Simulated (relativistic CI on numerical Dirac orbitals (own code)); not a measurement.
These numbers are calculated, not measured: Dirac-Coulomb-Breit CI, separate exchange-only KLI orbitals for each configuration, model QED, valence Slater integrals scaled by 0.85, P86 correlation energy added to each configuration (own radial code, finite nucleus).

CI space (outside the closed core [Rn] 5f14 6d10): 7s²7p², 7s²7p7d, 7s²7p8s, 7s7p³, 7s²7d², 7s²7p8p, 7s²7p9s, 7s²7p8d, 7s²7p9p, 7s²6f², 7s²7p10s, 7s²7p6f, 7s²7p7f, 7s²7p5g, 7s²7p9d, 7s²7p10p, 7s²7p8f, 7p⁴, 7s7p²7d, 7s²8s². Levels of other configurations are missing.

For a near-neutral ion this model can misplace configurations by up to about 10,000 cm⁻¹ (more where the count of f electrons changes) and terms by 10 to 25 % of their spread. Rates follow the energies as ν³ (E1, M1) or ν⁵ (E2), so they and the lifetimes can be off by large factors. The fine structure of a lone outer electron comes out too small, for d and f at times inverted, and misplaced configurations move strength between like terms.

Outline of the computed level scheme of Mc II. Lowest level of each configuration: 7s²7p² ³P0 at 0.0000 eV; 7s²7p8s ³P°0 at 10.4336 eV; 7s²7p8p ³D1 at 12.2814 eV; 7s²7p7d ³F°2 at 12.5297 eV; 7s²7p9s ³P°0 at 14.5507 eV.

Some strong electric-dipole decays among the lowest 16 levels: 7s²7p7d ³D°1 → 7s²7p² ³P0 (2.2e+09 s⁻¹); 7s²7p7d ³F°3 → 7s²7p² ¹D2 (1.0e+09 s⁻¹); 7s²7p7d ³P°2 → 7s²7p² ³P1 (9.1e+08 s⁻¹); 7s²7p8s ³P°0 → 7s²7p² ³P1 (6.0e+08 s⁻¹); 7s²7p8s ³P°1 → 7s²7p² ³P0 (4.5e+08 s⁻¹); 7s²7p8s ³P°1 → 7s²7p² ¹D2 (4.0e+08 s⁻¹); 7s²7p9s ³P°0 → 7s²7p² ³P1 (2.2e+08 s⁻¹); 7s²7p8p ³D2 → 7s²7p8s ³P°1 (1.9e+08 s⁻¹).

Rates of lines that live on the mixing of spin multiplicities can be off by large factors.

LS names give the leading component of a level, which can be under half, so a name can repeat, a term be missing and a line seem to break the LS rules.

Time and hardware: a run of the calculation behind this took 5 s on one thread of Arm Neoverse V1. The host was shared, so the time is rough.
